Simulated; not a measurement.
`O[SiH2][SiH2]O` + `C=[N][Al]([NH2])[OH]` → `C=N[SiH2][SiH2]O` + `[NH2][Al]([OH])[OH]`  (redistribution)

Gas-phase electronic energies from the program, PBE0-D4/def2-TZVP geometries. CCSD(T)/CBS adds triple-zeta CCSD(T) − MP2 to the extrapolated MP2 energy (def2 sets, frozen cores). DFT in def2-TZVPP. B3LYP here is the variant with VWN-RPA as its local correlation; programs differ in this. Each species was taken in one conformer, which may not be the lowest.

`O[SiH2][SiH2]O`:

Z-matrix (Å, degrees):
```
Si
Si 1 2.355
O 1 1.666 2 99.0
H 1 1.492 2 114.6 3 -117.8
H 1 1.492 2 114.8 3 118.1
O 2 1.652 1 104.4 3 4.7
H 2 1.489 1 112.0 3 -115.1
H 2 1.488 1 112.5 3 123.9
H 3 0.958 1 118.7 2 -179.1
H 6 0.962 2 113.9 1 -4.7
```

`C=[N][Al]([NH2])[OH]`:

Cartesian coordinates in Å:
```
C 0.194 -2.351 -0.185
N 0.119 -1.120 -0.329
Al 0.222 0.613 -0.100
N -1.161 1.491 0.556
O 1.646 1.383 -0.602
H 0.621 -2.834 0.711
H -0.166 -3.055 -0.954
H -1.206 2.484 0.706
H -2.029 1.058 0.823
H 1.761 2.330 -0.626
```

`C=N[SiH2][SiH2]O`:

Cartesian coordinates in Å:
```
C 0.144 -1.775 1.462
N -0.386 -0.740 0.982
Si 0.442 0.774 0.659
Si -0.084 1.016 -1.618
O -1.548 0.268 -1.777
H 1.195 -1.836 1.784
H -0.442 -2.693 1.585
H 1.897 0.716 1.002
H -0.211 1.809 1.502
H -0.212 2.428 -2.063
H 0.956 0.365 -2.466
H -1.751 -0.332 -1.051
```

`[NH2][Al]([OH])[OH]`:

Z-matrix (Å, degrees):
```
N
Al 1 1.760
H 1 1.005 2 126.0
H 1 1.006 2 123.5 3 -180.0
O 2 1.695 1 123.6 3 0.0
O 2 1.692 1 117.6 3 -180.0
H 5 0.954 2 124.8 1 0.0
H 6 0.955 2 122.2 1 -180.0
```

```tsv
level	ΔE (kcal/mol)
r2SCAN-D4	-7.3
B3LYP	-6.2
CCSD/def2-TZVPP	-7.1
SCS-MP2/def2-QZVPP	-7.3
```

Question: What does CCSD(T)/CBS give? (An estimate is asked.)

Answer: The calculation gave: -7.5 kcal/mol. The listed levels differ from it by 0.2, 1.3, 0.4, 0.2 kcal/mol.

Largest T1 diagnostic among the species: 0.013.

In def2-TZVPP, CCSD(T) changes the Hartree–Fock value by −2.8 kcal/mol (the triples alone add −0.5 kcal/mol) and MP2 changes it by −3.1 kcal/mol.

CCSD(T)/CBS has its own doubt, a few kJ/mol and more with outer-core shells, so smaller differences from it don't rank the levels.

Wall times of runs on species here (8 to 12 atoms): PBE0-D4/def2-TZVPP single point (4 runs), 1.8 to 5 s each; MP2/def2-QZVPP single point (4 runs), 5.5 to 29 s each; PBE0-D4/def2-TZVP relaxation (4 runs), 27 to 84 s each; PBE0-D4/def2-TZVP vibrational analysis (3 runs), 99 s to 3 min each. They ran on 2 to 4 threads of various AMD EPYC and Arm Neoverse processors (where recorded). Some hosts were shared with other jobs. The program was a development build.
